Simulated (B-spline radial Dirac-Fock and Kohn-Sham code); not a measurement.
## Photoabsorption cross section of Db by shell

System: the free dubnium atom, configuration [Rn] 5f14 6d3 7s2 (predicted ground configuration).

The computed values come from a radial finite-basis atomic code: Dirac-Hartree-Slater photoionisation with all multipoles and Dirac-Fock thresholds.

Computed thresholds (eV): K 160730.3, L1 31890.7, L2 30872.1, L3 23396.4, M1 8461.8, M2 7993.1, M3 6199.5, M4 5486.1, M5 5159.2, N1 2361.3, N2 2140.1, N3 1638.9, N4 1295.6, N5 1209.4, N6 756.4, N7 732.4, O1 579.1, O2 483.6, O3 350.7, O4 210.3, O5 190.6, O6 29.64, O7 26.39, P1 93.43, P2 60.86, P3 37.31, P4 5.90, P5 5.11, Q1 7.58.

| photon energy (eV) | total (b) | K (%) | L (%) | M (%) | N (%) | O (%) | P (%) | Q (%) |
| --- | --- | --- | --- | --- | --- | --- | --- | --- |
| 43.4 | 1.214e+07 | – | – | – | – | 20.2 | 78.9 | 0.9 |
| 44.7 | 1.141e+07 | – | – | – | – | 22.8 | 76.3 | 0.9 |
| 45.8 | 1.090e+07 | – | – | – | – | 25.2 | 73.8 | 0.9 |
| 67.6 | 1.529e+07 | – | – | – | – | 62.3 | 37.4 | 0.3 |
| 76.4 | 1.740e+07 | – | – | – | – | 76.5 | 23.3 | 0.2 |
| 105 | 2.585e+07 | – | – | – | – | 93.0 | 7.0 | 0.1 |
| 207 | 3.330e+06 | – | – | – | – | 91.0 | 8.8 | 0.2 |
| 666 | 996500 | – | – | – | – | 95.5 | 4.4 | 0.1 |
| 699 | 958400 | – | – | – | – | 95.6 | 4.3 | 0.1 |
| 742 | 953000 | – | – | – | 4.7 | 91.3 | 4.0 | 0.1 |
| 1070 | 3.309e+06 | – | – | – | 82.2 | 17.1 | 0.7 | 0.0 |
| 1770 | 1.615e+06 | – | – | – | 84.0 | 15.3 | 0.7 | 0.0 |
| 3650 | 338600 | – | – | – | 82.1 | 16.9 | 1.1 | 0.0 |
| 3710 | 326000 | – | – | – | 82.0 | 16.9 | 1.1 | 0.0 |
| 8050 | 184600 | – | – | 72.3 | 22.1 | 5.2 | 0.5 | 0.0 |
| 12600 | 62920 | – | – | 73.3 | 21.0 | 5.2 | 0.6 | 0.0 |
| 14900 | 41230 | – | – | 73.2 | 20.9 | 5.2 | 0.6 | 0.0 |
| 19500 | 20830 | – | – | 73.2 | 20.8 | 5.3 | 0.7 | 0.0 |
| 20900 | 17450 | – | – | 73.2 | 20.8 | 5.3 | 0.7 | 0.0 |
| 35600 | 16430 | – | 73.0 | 19.7 | 5.6 | 1.5 | 0.2 | 0.0 |
| 63200 | 3824 | – | 74.1 | 18.9 | 5.3 | 1.4 | 0.2 | 0.0 |
| 107000 | 969.1 | – | 74.4 | 18.6 | 5.3 | 1.4 | 0.3 | 0.0 |
| 145000 | 437.1 | – | 74.5 | 18.5 | 5.3 | 1.5 | 0.3 | 0.0 |

Run: 9.3 s of CPU time on 1 thread of Intel(R) Xeon(R) Platinum 8375C CPU @ 2.90GHz (shared host), peak memory 0.50 GiB.
